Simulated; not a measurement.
The numbers below are computed, except where a source is named.
The mean radii <r> (bohr) of the occupied orbitals of an atom or ion are listed with their occupations. Code: a radial shooting solver on a logarithmic mesh with Libxc functionals. Model: scalar-relativistic Kohn-Sham, PBE, spin-polarised, spherical densities, point nucleus.

| orbital | occ. | <r> |
|---|---|---|
| 1s up | 1 | 0.01216 |
| 1s down | 1 | 0.01216 |
| 2s up | 1 | 0.05104 |
| 2s down | 1 | 0.05104 |
| 2p up | 3 | 0.04873 |
| 2p down | 3 | 0.04873 |
| 3s up | 1 | 0.1320 |
| 3s down | 1 | 0.1320 |
| 3p up | 3 | 0.1382 |
| 3p down | 3 | 0.1382 |
| 3d up | 5 | 0.1262 |
| 3d down | 5 | 0.1262 |
| 4s up | 1 | 0.2837 |
| 4s down | 1 | 0.2837 |
| 4p up | 3 | 0.3093 |
| 4p down | 3 | 0.3093 |
| 4d up | 5 | 0.3197 |
| 4d down | 5 | 0.3197 |
| 4f up | 7 | 0.3101 |
| 4f down | 7 | 0.3100 |
| 5s up | 1 | 0.5775 |
| 5s down | 1 | 0.5769 |
| 5p up | 3 | 0.6554 |
| 5p down | 3 | 0.6546 |
| 5d up | 5 | 0.7583 |
| 5d down | 5 | 0.7576 |
| 6s up | 1 | 1.273 |
| 6s down | 1 | 1.278 |
| 6p up | 3 | 1.626 |
| 6p down | 3 | 1.634 |
| 5f up | 7 | 1.147 |
| 5f down | 4 | 1.161 |
| 7s up | 1 | 3.512 |
| 6f up | 1 | 16.31 |

Name the element and its charge. Open shells, if any, are filled with parallel spins first.

Answer. Z = 99, einsteinium, charge 0: Es in [Rn] 5f11 7s1 6f1. The 1s radius gives Z: for a bare nucleus <r> = (2 gamma + 1)/(2Z) with gamma = sqrt(1 - (Z/c)^2), 0.01203 bohr for Z = 99, and screening makes it slightly larger (0.01216 here). The occupations add up to 99, and the charge is Z minus that.

The calculation behind this took 0.41 s of wall time on one thread (processor not recorded).
